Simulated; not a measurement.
The gradient vanishes at this geometry of MoO3, reached from a start meant as Mo(O)3.

```xyz
4

Mo     0.1312     0.3797     0.6381
O     -0.5724    -1.4712     0.3505
O      0.6808     1.7640    -0.1823
O     -0.2397    -0.6724    -0.8064
```
Charge 0, spin multiplicity 1.

Task: A frequency calculation with PBE/def2-TZVP with def2 ECPs, restricted follows. What does it show?

Result: Minimum. Modes (cm⁻¹): 125, 208, 435, 692, 918, 980. Another start of this set ends 482.2 kJ/mol lower at this level (the intended structure, SMILES [O]=[Mo](=[O])=[O]; C3v).
